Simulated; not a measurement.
W IV, configuration [Kr] 4d10 4f14 5s2 5p4 5d3 6p2 (not the ground configuration). Method: non-relativistic Kohn-Sham, r2SCAN, spin-polarised, spherical densities, point nucleus; open shells are filled with parallel spins first (spin-orbit coupling, left out, can overturn this in heavy ions); meta-GGA in the generalised Kohn-Sham scheme; relativity is left out, which matters for an element this heavy; computed with a radial shooting solver on a logarithmic mesh with Libxc functionals.

Unscreened Slater integrals over Kohn-Sham orbitals (hartree). They are taken over the spin-up orbitals.

F0(6p,6p): 0.30581
F2(6p,6p): 0.16954
F0(6p,5d): 0.36658
F2(6p,5d): 0.13074
G1(6p,5d): 0.049925
G3(6p,5d): 0.044982
F0(6p,5p): 0.37908
F2(6p,5p): 0.10639
G0(6p,5p): 0.020165
G2(6p,5p): 0.028114
F0(6p,4f): 0.40398
F2(6p,4f): 0.052471
G2(6p,4f): 0.013281
G4(6p,4f): 0.012362
F0(5d,5d): 0.57395
F2(5d,5d): 0.30497
F4(5d,5d): 0.20446
F0(5d,5p): 0.63446
F2(5d,5p): 0.32741
G1(5d,5p): 0.40315
G3(5d,5p): 0.25173
F0(5d,4f): 0.73034
F2(5d,4f): 0.18204
F4(5d,4f): 0.087472
G1(5d,4f): 0.066927
G3(5d,4f): 0.061161
G5(5d,4f): 0.048418
F0(5p,5p): 0.72399
F2(5p,5p): 0.39444
F0(5p,4f): 0.88797
F2(5p,4f): 0.27420
G2(5p,4f): 0.11007
G4(5p,4f): 0.091521
F0(4f,4f): 1.5694
F2(4f,4f): 0.76470
F4(4f,4f): 0.48371
F6(4f,4f): 0.34914

Derived for the open shells (J is the average intra-shell exchange parameter used in DFT+U). 5p: J = F2/5 = 0.07889 hartree. 5d: Racah B = F2/49 - 5 F4/441 = 0.003906 hartree, C = 35 F4/441 = 0.01623 hartree, C/B = 4.15, F4/F2 = 0.670, J = (F2 + F4)/14 = 0.03639 hartree. 6p: J = F2/5 = 0.03391 hartree.

Timing: the calculation behind this needed 0.3 s of wall time on one thread (processor not recorded).
